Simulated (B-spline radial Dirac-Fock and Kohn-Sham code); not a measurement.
Model: multi-electron Dirac-Fock with separately optimised hole states, Breit and Lamb-shift corrections added in first order. Program: a B-spline atomic structure program. Free neutral atoms.

Question: Order these X-ray lines by photon energy, lowest first.
A. Th Lγ6
B. Es Lβ3
C. Rb Kβ2''
D. Pb Lβ6
E. U Lℓ
F. At Lη

Answer: E (11609.5 eV), D (12135.2 eV), F (12457.2 eV), C (15184.5 eV), A (19598.3 eV), B (21522.9 eV).

Values without a named source are computed, but for edge energies of neutral atoms, which are taken from tables.
